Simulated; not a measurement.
System: SiH$_{4}$S, saddle point between SiH$_{3}$SH and SiH$_{2}$=S + H$_{2}$, charge 0, singlet.
wB97X-D3(BJ)/def2-SVP geometry:
```
Si
H 1 1.4867
H 1 1.4867 2 109.94
H 1 1.6710 2 114.11 3 -129.66
H 4 0.9764 1 75.77 2 63.78
S 4 1.8859 5 144.72 1 0.00
```

Hartree-Fock and MP2 correlation energies in hartree. UHF or UKS for unpaired electrons; spin-orbit terms are left out. Correlated methods leave the cores frozen. No relativity.

```
basis        X       E(HF)  E(corr, MP2)
-----------  -  ----------  ------------
cc-pV(T+d)Z  3  -688.74539      -0.33129
cc-pV(Q+d)Z  4  -688.75303      -0.35811
cc-pV(5+d)Z  5  -688.75445      withheld
```

Q: Fit E(corr) = E∞ + A/X³ to X = 3 and 4, predict X = 5, and compare with the run.

A: A = (-0.33129 - (-0.35811))/(1/27 - 1/64) = 1.2526; E∞ = -0.35811 - A/64 = -0.37768; at X = 5, E∞ + A/125 = -0.36766. The run gave -0.36918, 1.52 mEh below the prediction. The same form on X = 4 and 5 gives E∞ = -0.38079, 3.11 mEh below the first estimate.
